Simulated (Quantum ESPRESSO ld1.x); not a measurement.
One sound ld1.x (Quantum ESPRESSO 7.5) input for the polonium ion Po3+ gives E = -22179.071 hartree in 23 iterations:

```
 &input
    zed=84.0,
    iswitch=1,
    rel=1,
    dft='PW',
    config='[Hg] 6p1',
    prefix='ld1',
    max_out_wfc=37,
    file_charge='ld1.rho',
 /
```

Changed or added lines, one case at a time, and what came of them:

- dft='HF': refused. The program stops in ld1_setup with "HF not implemented yet": ld1.x has no Hartree-Fock; KLI and OEP are its exact-exchange options.
- relpert=.true.: refused. The program stops in ld1_readin with "perturbative SO-splitting for AE calculations with rel=0 only": the perturbative correction needs rel = 0.
- config='[Hg] 6p1 7s3': refused. The program stops in el_config with "wrong occupancy:3": an s shell holds at most 2 electrons.
- config='[Hg] 6p1 1s1': refused. The program stops in el_config with "wavefunction 1S found too many times": the bracketed core already holds 1s.
- config='[Hg] 6p1 6p1': refused. The program stops in el_config with "wavefunction 6P found too many times": a shell may stand twice only as spin up and down (lsd = 1) or as its two j (rel = 2, l > 0), within their capacities.
- rel=2 cau_fact=82.33: crashed. The program stops in dirsol with "no classical turning point found": with c below Z the Dirac equation of a point nucleus has no 1s solution.
